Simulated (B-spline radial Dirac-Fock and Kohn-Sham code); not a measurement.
# Elastic scattering of 300 keV electrons by atomic flerovium

Calculated with a radial atomic solver, using relativistic (Dirac) partial waves in the static field of the Dirac-Fock atom with Furness-McCarthy exchange, without polarisation or absorption potentials.

Input of the calculation (task.json; shells as n, l, electrons):

```json
{"items": [{
  "Z": 114,
  "q": 0,
  "cfg": [[1, 0, 2], [2, 0, 2], [2, 1, 6], [3, 0, 2], [3, 1, 6], [3, 2, 10], [4, 0, 2], [4, 1, 6], [4, 2, 10], [4, 3, 14], [5, 0, 2], [5, 1, 6], [5, 2, 10], [5, 3, 14], [6, 0, 2], [6, 1, 6], [6, 2, 10], [7, 0, 2], [7, 1, 2]],
  "A": 290,
  "rrms": 6.1036,
  "do": "elastic",
  "energies": [[300000, 0]],
  "theta": [0, 1, 2, 3, 5, 7, 10, 15, 20, 25, 30, 40, 50, 60, 70, 80, 90, 100, 110, 120, 130, 140, 150, 160, 170, 180]
}]}
```

Run with: `python xray2_run.py task.json out`

```csv
θ (°),dσ/dΩ (Å²/sr),Sherman function
0,585,0.000
1,40.3,0.000
2,6.01,0.000
3,1.69,0.000
5,0.320,0.000
7,0.103,0.000
10,0.0305,0.000
15,0.00711,-0.001
20,0.00245,0.004
25,0.00105,0.015
30,0.000518,0.036
40,0.000181,0.089
50,9.29e-05,0.105
60,6.13e-05,0.051
70,4.61e-05,-0.054
80,3.67e-05,-0.182
90,3.00e-05,-0.318
100,2.46e-05,-0.453
110,2.03e-05,-0.577
120,1.68e-05,-0.682
130,1.40e-05,-0.751
140,1.18e-05,-0.766
150,1.01e-05,-0.704
160,8.91e-06,-0.549
170,8.22e-06,-0.303
180,8.00e-06,0.000
```

Question: What integrated cross sections go with this distribution?

Answer: The total elastic cross section is 0.204 Å², the first transport cross section 0.000563 Å² and the second, weighted with (3/2) sin²θ, 0.00120 Å². The mean deflection is ⟨1 − cos θ⟩ = 0.00276, and 0.054 % of the collisions scatter beyond 90°.

Phase shifts modulo π (rad) for κ = −1 to −5: -1.108, 0.514, -0.103, -0.488, -0.764.
